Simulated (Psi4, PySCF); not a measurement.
C3H10AlCl2N (SMILES CNC.[CH3][Al]([Cl])[Cl]), singlet, geometry from GFN2-xTB (such geometries of metal compounds can be far from the true shape), atoms displaced at random by about 0.03 Å a coordinate. Base run: B3LYP/STO-3G, gradient in PySCF.

PySCF was given this input:
```python
from pyscf import gto, scf, dft

mol = gto.M(
    atom='''
Al    0.508777    0.324067   -0.212323
Cl    0.380689    1.777577    1.258561
Cl    1.852589   -1.165450    0.111722
C     0.235076    0.894638   -2.056613
H     1.045680    1.413857   -2.493874
H    -0.689924    1.468130   -2.302854
H     0.154622    0.053165   -2.806951
C    -1.455533   -1.948621   -0.591401
N    -1.280134   -0.784280    0.165490
C    -2.533287    0.086690    0.232493
H    -2.298397   -2.557559   -0.246219
H    -1.633977   -1.602199   -1.620692
H    -0.542697   -2.492036   -0.566081
H    -1.088935   -1.052171    1.251543
H    -3.323952   -0.449442    0.615362
H    -2.678186    0.480806   -0.747232
H    -2.290246    1.022301    0.862346
''',
    basis='sto-3g',
    charge=0,
    spin=0,
    verbose=4,
)

mf = dft.RKS(mol)
mf.xc = 'b3lyp'
mf.kernel()
g = mf.nuc_grad_method()
grad = g.kernel()
```

Programs used: Psi4, PySCF; a row that names a program was run with it.

The coordinate followed is z of atom 17.

The base run was repeated with changes; each row names its change, and settings that it needs were set with it.

| change | dE/dx (Eh/bohr) | net force (Eh/bohr) |
|---|---|---|
| base | 0.010189 | 0.000200 |
| grids.level = 5; grid_response = on | 0.010190 | 0.000000 |
| finite difference step (bohr) = 0.2; conv_tol = 1e-11 | 0.009790 | - |
| grids.level = 1; grid_response = on | 0.010213 | 0.000000 |
| grid_response = on | 0.010171 | 0.000000 |
| conv_tol = 1e-11 | 0.010188 | 0.000200 |
| code = psi4 | 0.010187 | 0.000489 |
| finite difference step (bohr) = 1e-4; conv_tol = 1e-11 | 0.010171 | - |
| conv_tol = 1e-6 | 0.010195 | 0.000200 |
| finite difference step (bohr) = 1e-3; conv_tol = 1e-11 | 0.010171 | - |
| grids.level = 0; grid_response = off | 0.010327 | 0.009725 |
| grids.level = 5; grid_response = off | 0.010189 | 0.000029 |

The net force is zero for an exact gradient.
